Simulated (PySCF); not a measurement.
Isomers of C7H10O, one conformer each; single-point electronic energies without zero-point terms and without any empirical dispersion term.

Level: B3LYP/def2-SVPD in PySCF, non-relativistic, each on one gas-phase PBE0-D3(BJ)/def2-SVP geometry that isn't relaxed in the solvent. The solvent is an IEF-PCM continuum (van der Waals radii × 1.2). Specific hydrogen bonds and non-electrostatic terms are outside this model.

```csv
isomer,"relative energy, gas (kJ/mol)",dipole (D)
`C[C@@H]1CC=CC(=O)C1`,0.0,4.14
`COC1=CCCC=C1`,96.7,0.97
```

Q: How do the relative energies look in chloroform (ε = 4.711)?

A: 
```csv
isomer,"relative energy, solvent (kJ/mol)",E(solvent) − E(gas) (kJ/mol),dipole in solvent (D)
`C[C@@H]1CC=CC(=O)C1`,0.0,-20.2,5.28
`COC1=CCCC=C1`,107.9,-9.0,1.28
```

The order is unchanged. Conformers: `[CH3:1][C@@H:2]1[CH2:3][CH:4]=[CH:5][C:6](=[O:7])[CH2:8]1` with C1–C2–C3–C4 -173°, C2–C3–C4–C5 21°, C4–C5–C6–O7 -178°, C5–C6–C8–C2 -33°; `[CH3:1][O:2][C:3]1=[CH:4][CH2:5][CH2:6][CH:7]=[CH:8]1` with C1–O2–C3–C4 -1°, C3–C4–C5–C6 32°, C4–C5–C6–C7 -44°, C5–C6–C7–C8 31°, O2–C3–C8–C7 167°. `C[C@@H]1CC=CC(=O)C1` gains most from the continuum, and it has the largest gas-phase dipole. The gains span 11.2 kJ/mol, the gas-phase energies 96.7 kJ/mol.

Run times: 4 timed runs behind this (TDDFT B3LYP/def2-SVPD; inputs of 18 atoms) took 40 to 59 s of wall time each, on one thread of Arm Neoverse V1 or Arm Neoverse V2. The hosts were shared with other jobs.
